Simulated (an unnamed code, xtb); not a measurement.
**ClH4Si2Sn: which of two structures lies lower**

We compare a, a doublet given by its coordinates, with b, `[SiH2][SiH2][Sn][Cl]`, a doublet. Both are isolated molecules in the gas phase, relaxed with B3LYP-D3(BJ)/def2-SVP; the shapes shown needn't be the lowest conformers.

a (Å):

```xyz
8

Cl   -0.1882   -2.3118   -3.5419
Si   -2.0809   -0.6273   -0.8993
Si   -0.3968   -2.0527   -0.0885
Sn    1.1058   -3.3794   -1.7614
H    -2.7966    0.0125    0.2456
H    -3.0616   -1.4066   -1.7070
H    -1.4788    0.4391   -1.7489
H    -0.3115   -2.0934    1.4101
```

Close contacts (Å): Cl1–Sn4 2.45, Si2–Si3 2.35, Si3–Sn4 2.61, Si2–H5 1.49, Si2–H6 1.49, Si2–H7 1.49, Si3–H8 1.50.

b (Å):

```xyz
8

Cl   -2.0677   -1.0916    1.7798
Si   -1.4058   -0.4666   -1.6849
Si   -0.9679   -2.7231   -1.7210
Sn    0.0002   -0.5194    0.6226
H    -2.8612   -0.1720   -1.5852
H    -0.7923    0.1521   -2.8978
H     0.4424   -3.0976   -2.0488
H    -1.4488   -3.5378   -0.5690
```

Which of the two would you expect CCSD(T)/def2-SVP electronic energies to favour?

Structure a; the calculation gives E(b) − E(a) = +0.343 eV.

The same difference at several levels:

```
                level               geometry  E(b) − E(a) (eV)  departure from the last row (eV)  job, with rough time for the two
B3LYP-D3(BJ)/def2-SVP  B3LYP-D3(BJ)/def2-SVP              +0.265                            −0.079             optimisation, 4.7 min
          HF/def2-SVP  B3LYP-D3(BJ)/def2-SVP              +0.493                            +0.150           part of the CCSD(T) run
         MP2/def2-SVP  B3LYP-D3(BJ)/def2-SVP              +0.403                            +0.060           part of the CCSD(T) run
     CCSD(T)/def2-SVP  B3LYP-D3(BJ)/def2-SVP              +0.343                                                  single point, 63 s
```

The levels shown agree on the order. The largest departure from CCSD(T)/def2-SVP is that of HF/def2-SVP, 0.150 eV. Levels run at GFN2-xTB geometries aren't shown.

With harmonic frequencies from B3LYP-D3(BJ)/def2-SVP (ideal gas, rigid rotor, one conformer each, 298.15 K, 1 atm): on the last row, ΔE + ΔZPE = +0.315 eV. A mode under 50 cm⁻¹ makes harmonic enthalpies and free energies unreliable, so none is given.

Open shells are spin-unrestricted, with notable spin contamination under HF/def2-SVP, MP2/def2-SVP, CCSD(T)/def2-SVP. The correlated steps freeze 19 core orbitals; the filled d shell of Sn is correlated, in a basis made for valence electrons. Atoms past krypton carry core potentials in the def2 sets and no spin–orbit term is included. Codes used: unnamed code; the last row on 2 threads of Arm Neoverse V2 on a shared host.

Cost: 12 timed runs behind this (inputs of 8 atoms), on 2 threads of Arm Neoverse V2. The machines were shared with other jobs. The unnamed code was a development build.
